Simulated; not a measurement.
Reactions of C2H7AlBClO (`[CH3][Al]([CH3])[O]BCl`).

Gas-phase electronic energies from the program, PBE0-D4/def2-TZVP geometries. CBS: MP2 limit from def2 TZ/QZ plus the TZ coupled-cluster correction, frozen cores. This one scheme is used for every species. Functionals use def2-TZVPP. Elements past krypton have def2 core potentials. For Sn outer-core shells are correlated without core-valence functions, which leaves a few kJ/mol of doubt a bond. One conformer a species, not always the lowest. Close contacts that the SMILES don't draw, and that count in the energies: Cl···Al 2.55 Å in `[CH3][Al]([CH3])[O]BCl`; O···B 1.66 Å in `BC(O)O`; O···B 1.70 Å in `BC(O)OBCl`.

```tsv
reaction	ωB97X-V (kJ/mol)	MP2/CBS(def2) (kJ/mol)	PBE-D4 (kJ/mol)	CCSD/CBS(def2) (kJ/mol)
`[CH3][Al]([CH3])[O]BCl` + `C#CCS` → `C#[C][Al]([CH3])[CH3]` + `SCOBCl`	149	164	151	153
`[CH3][Al]([CH3])[O]BCl` + `BN` → `B[NH][Al]([CH3])[CH3]` + `OBCl`	79	82	80	77
`[CH3][Al]([CH3])[O]BCl` + `O[SiH3]` → `[SiH3]OBCl` + `[CH3][Al]([CH3])[OH]`	20	22	24	17
`[CH3][Al]([CH3])[O]BCl` + `CB(O)O` → `CBCl` + `[CH3][Al]([CH3])[O]B(O)O`	16	20	24	12
`[CH3][Al]([CH3])[O]BCl` + `N=C=O` → `[CH3][Al]([CH3])[N]=C=O` + `OBCl`	5	7	11	3
`[CH3][Al]([CH3])[O]BCl` + `F[C](F)(F)[SnH3]` → `[CH3][Al]([CH3])[SnH3]` + `FC(F)(F)OBCl`	122	133	121	121
`[CH3][Al]([CH3])[O]BCl` + `BC(O)O` → `BC(O)OBCl` + `[CH3][Al]([CH3])[OH]`	36	38	43	33
`[CH3][Al]([CH3])[O]BCl` + `C=CC` → `C/C=C\BCl` + `[CH3][Al]([CH3])[OH]`	136	135	129	134
```

Question: Give the CCSD(T)/CBS values in the same order. (Best estimate.)

Answer: Computed: 155, 80, 21, 18, 8, 126, 37, 136 kJ/mol.

Largest T1 diagnostic: 0.018, for `N=C=O`.

Wall-clock times of runs on species here (4 to 15 atoms): PBE-D4/def2-TZVPP single point (22 runs), 0.7 to 5.5 s each on 2 to 4 threads, plus one NVIDIA H100 GPU for 2 of the runs; PBE0-D4/def2-TZVP vibrational analysis (15 runs), 9 s to 4.7 min each on 2 to 4 threads. They ran on various AMD EPYC and Arm Neoverse processors (where recorded). Some hosts and some GPUs were shared with other jobs. The program was a development build.
